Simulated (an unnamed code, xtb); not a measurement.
PBE against CCSD(T) for [PbH3]+, multiplicity 1. Each level is taken at its own relaxed geometries (xtb for GFN1-xTB, GFN2-xTB; the unnamed code for the rest; where no basis is named, def2-TZVP with def2 ECPs; correlated levels with the program's default frozen cores; DFT functionals carry a dispersion term only where D3 is named).

The structure compared is the lowest at CCSD(T) among those that both levels reach and that pass the checks made (modes over 15 cm⁻¹, clear bonding, no singlet with degenerate open orbitals and, where defined, T1 under 0.022 for singlets or 0.03 for open shells and <S²> within 0.1 of the pure value). Its geometry at CCSD(T):

```xyz
4

Pb     0.0000     0.0000     0.0000
H      1.7344     0.0000     0.0000
H     -0.8672     1.5020     0.0000
H     -0.8672    -1.5020     0.0000
```
Charge +1, spin multiplicity 1.

```
quantity                               GFN1-xTB  GFN2-xTB     HF    PBE    MP2  CCSD(T)  PBE − CCSD(T)
-------------------------------------  --------  --------  -----  -----  -----  -------  -------------
mean Pb–H bond (Å)                        1.719     1.772  1.718  1.754  1.716    1.734         +0.019
highest mode (cm⁻¹)                        1946      1595   2083   1876   2050     1965            -89
harmonic zero-point energy (kcal/mol)     10.72      8.99  11.75  10.43  11.42    10.95          -0.52
```

The ab initio and DFT runs are restricted. Only some starts were tried; other isomers or loose complexes may lie lower. Modes are matched by rank, not by symmetry. 

CCSD(T) is a level with limits of its own, so these are differences from it and not errors. Differences are taken before rounding.
Spin–orbit coupling is left out, which matters for heavy atoms.
CCSD(T): Frozen orbitals beyond the core potentials: 4.
Bonds are judged by distance (1.2 times the sum of covalent radii, 1.32 for bridging hydrogen, 1.5 where pieces are held stiffly; atoms across a flat four-ring of two O, N, S or halogen bridges, and doubly bridged s-block atoms, are not joined).
